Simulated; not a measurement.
Consider the atomization: `CCC[AsH2]` → As• + 3 C• + 9 H•.

Calculated with an electronic-structure code (gas phase, PBE0-D4/def2-TZVP geometries, no zero-point term in ΔE). CCSD(T)/CBS adds triple-zeta CCSD(T) − MP2 to the extrapolated MP2 energy (def2 sets, frozen cores). This one scheme is used for every species, atoms too. For atomizations the MP2-based limit and the directly extrapolated one differ by several kJ/mol either way, and by 10 to 25 for some Ge, Se and Sn compounds, so smaller differences from it don't rank the levels. Functionals use def2-TZVPP. HSE06 is defined as in plane-wave codes. No spin–orbit coupling; open shells (•) take unrestricted orbitals. Spin–orbit coupling would lower the free atoms: a little for C. For As outer-core shells are correlated without core-valence functions, so the limit isn't a true one: a few kJ/mol of doubt a bond, and 10 to 20 or more in all where bonds break to atoms. Scalar relativity is left out up to krypton. One conformer a species, not always the lowest.

```tsv
level	ΔE (kJ/mol)
B97M-V	4648.6
ωB97M-V	4636.1
HSE06	4625.3
CCSD/CBS(def2)	4576.2
```

(1) What does CCSD(T)/CBS give? (Best estimate.)

Largest T1 diagnostic among the species: 0.010.

## Answers

(1) The program gave: +4629.4 kJ/mol. The listed levels differ from it by 19.2, 6.7, -4.1, -53.2 kJ/mol.

From r2SCAN to r2SCAN0 (25 % exact exchange), in def2-TZVPP and without D4, ΔE moves by −40.8 kJ/mol: exact exchange takes away binding that semilocal exchange gives to molecules. Leaving LDA and LC-ωPBE aside and taking each functional with its dispersion term where it has one, the values, not all of them listed here, spread over 146.8 kJ/mol, from BHLYP-D4 to PBE-D4. LDA lies +577.7 kJ/mol from PBE without D4, its usual overbinding. The D4 term adds +38.4 kJ/mol with B3LYP and +20.2 kJ/mol with PBE0; it sums over pairs of atoms, weighted by their polarisabilities, and B3LYP, whose exchange is more repulsive, gets the larger term.

B3LYP here is the variant with VWN-RPA as its local correlation; programs differ in this.

Wall-clock times of runs on species here (13 atoms): PBE-D4/def2-TZVPP single point, 1.1 s; PBE0-D4/def2-TZVPP single point, 1.2 s; BHLYP-D4/def2-TZVPP single point, 1.3 s; wB97M-V/def2-TZVPP single point, 4.1 s; PBE0-D4/def2-TZVP relaxation, 7 s; PBE0-D4/def2-TZVP vibrational analysis, 70 s. They ran on 4 threads of AMD EPYC 9R45. The hosts were shared, and the program was a development build.
